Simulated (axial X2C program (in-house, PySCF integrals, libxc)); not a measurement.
**Ω levels of FmSH⁺ from open-shell CI on f11 s1**

Computed with an axial X2C code built on PySCF integrals: two-component X2C with atomic mean-field Coulomb and Gaunt terms, basis Fm dyall-v3z, S dyall-v3z, H dyall-v3z (cores contracted in-house). Orbitals come from Hartree–Fock averaged over the configuration Fm f11 s1; CI then distributes these electrons over the f, s shells of Fm.

Fm–S–H held linear, bonds 2.407 and 1.340 Å (the second held) (near the minimum of the configuration average).

Lowest levels of this model:

```tsv
Ω	energy (cm⁻¹)	g∥	configuration
3	0	7.40	100% f11 s1
4	8	9.94	100% f11 s1
2	40	4.89	100% f11 s1
1	88	2.43	100% f11 s1
5	97	12.47	100% f11 s1
0	109	0.00	100% f11 s1
6	270	14.93	100% f11 s1
8	434	19.84	100% f11 s1
7	452	17.34	100% f11 s1
3	1696	6.87	100% f11 s1
2	1702	4.60	100% f11 s1
1	1731	2.30	100% f11 s1
0	1744	0.00	100% f11 s1
4	1751	9.13	100% f11 s1
5	1884	11.39	100% f11 s1
7	2012	16.00	100% f11 s1
6	2035	13.66	100% f11 s1
5	11543	12.25	100% f11 s1
4	11621	9.42	100% f11 s1
3	11689	6.92	100% f11 s1
2	11813	4.40	100% f11 s1
1	11965	2.13	100% f11 s1
0	12033	0.00	100% f11 s1
4	12407	8.47	100% f11 s1
3	12519	6.31	100% f11 s1
2	12539	4.34	100% f11 s1
1	12686	2.26	100% f11 s1
0	12778	0.00	100% f11 s1
5	12848	12.47	100% f11 s1
0	12871	0.00	100% f11 s1
```

g∥ is the magnitude of 2⟨Lz + ge Sz⟩ for the +Ω component.

(1) From Ω and g∥ of the lowest level, whose 2⟨Lz + ge Sz⟩ is positive, find ⟨Sz⟩ and ⟨Lz⟩ (ge = 2.0023).

Occupations of the active spinors in the lowest level by ω, shell by shell in order of energy: -7/2: 0.43; -5/2: 0.95 0.60; -3/2: 0.98 0.49; -1/2: 0.99 0.56 0.33; 1/2: 0.95 0.71 0.67; 3/2: 0.97 0.48; 5/2: 1.00 0.88; 7/2: 1.00. The leading determinant has weight 0.21 among 143.

This point took 3.1 s on 1 thread of Arm Neoverse V1, on a shared host.

Dynamic correlation is missing, so gaps between terms are too wide and other configurations may lie lower; the lowest level listed is that of this model, not necessarily the ground state. At most 4 roots were kept for each Ω > 0 (twice that for Ω = 0) within 2.2 eV of the lowest, so higher up levels can be missing between those listed; levels with Ω > 0 are doubly degenerate and listed once, Ω = 0 levels singly. The molecule was held linear; bending was not examined. Hydrosulfides and their kin are strongly bent in nature, so this linear model does not describe the real molecule.

Answers

(1) Ω = ⟨Lz⟩ + ⟨Sz⟩ = 3 and ⟨Lz⟩ + ge⟨Sz⟩ = 3.700, so ⟨Sz⟩ = 0.70 and ⟨Lz⟩ = 2.30.
